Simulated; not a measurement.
Si₃C₆F₆, a cluster, 15 atoms. Hardware: 4 threads of Arm Neoverse V1 on a shared host.

Correlated methods freeze 27 core orbitals.

Problem. How many basis functions does each of these runs have, and roughly what does it cost? B3LYP-D4/def2-SVP, charge -1 doublet at the geometry of the charge 0 singlet, energy, from earlier orbitals; PBE0-D4/def2-SVP, charge 1 doublet, energy, from earlier orbitals; r2SCAN-D4/def2-TZVP, charge 0 singlet, energy and forces, from earlier orbitals; PBE-D4/def2-SVP, charge 0 singlet, energy, from earlier orbitals; PBE-D4/def2-SVP, charge 1 doublet, energy, from earlier orbitals; r2SCAN-D4/def2-SVP, charge 0 singlet, relaxation, 4 steps; PBE0-D4/def2-SVP, charge 1 doublet at the geometry of the charge 0 singlet, energy; MP2/def2-SVP, charge 0 singlet, energy, from earlier orbitals; PBE0-D4/def2-TZVP, charge 0 singlet, energy, from earlier orbitals; PBE-D4/def2-TZVP, charge 0 singlet, energy and forces, from earlier orbitals; PBE0-D4/def2-SVP, charge -1 doublet at the geometry of the charge 0 singlet, energy; HF/def2-TZVP, charge 0 singlet, energy, from earlier orbitals.

Solution. Other jobs shared the machine, so times can vary by a factor of up to 3. A dash marks memory too small to be measured apart from the calling script's.

| run | functions | fitting or Cholesky vectors | wall time | peak host memory (GiB) |
| --- | --- | --- | --- | --- |
| PBE-D4/def2-SVP, charge 0 singlet, energy, from earlier orbitals | 222 | 2424 | 4.2 s | – |
| PBE-D4/def2-SVP, charge 1 doublet, energy, from earlier orbitals | 222 | 2424 | 9 s | – |
| MP2/def2-SVP, charge 0 singlet, energy, from earlier orbitals | 222 | 2130 | 11 s | – |
| PBE-D4/def2-TZVP, charge 0 singlet, energy and forces, from earlier orbitals | 483 | 2772 | 14 s | 1.3 |
| PBE0-D4/def2-SVP, charge 1 doublet, energy, from earlier orbitals | 222 | 2130 | 16 s | 1.1 |
| r2SCAN-D4/def2-SVP, charge 0 singlet, relaxation, 4 steps | 222 | 2424 | 23 s | – |
| r2SCAN-D4/def2-TZVP, charge 0 singlet, energy and forces, from earlier orbitals | 483 | 2772 | 24 s | 1.4 |
| PBE0-D4/def2-SVP, charge 1 doublet at the geometry of the charge 0 singlet, energy | 222 | 2130 | 26 s | 1.4 |
| HF/def2-TZVP, charge 0 singlet, energy, from earlier orbitals | 483 | 3504 | 28 s | 3.1 |
| PBE0-D4/def2-TZVP, charge 0 singlet, energy, from earlier orbitals | 483 | 2820 | 29 s | 2.9 |
| B3LYP-D4/def2-SVP, charge -1 doublet at the geometry of the charge 0 singlet, energy, from earlier orbitals | 222 | 2130 | 49 s | 1.9 |
| PBE0-D4/def2-SVP, charge -1 doublet at the geometry of the charge 0 singlet, energy | 222 | 2130 | 66 s | 1.6 |
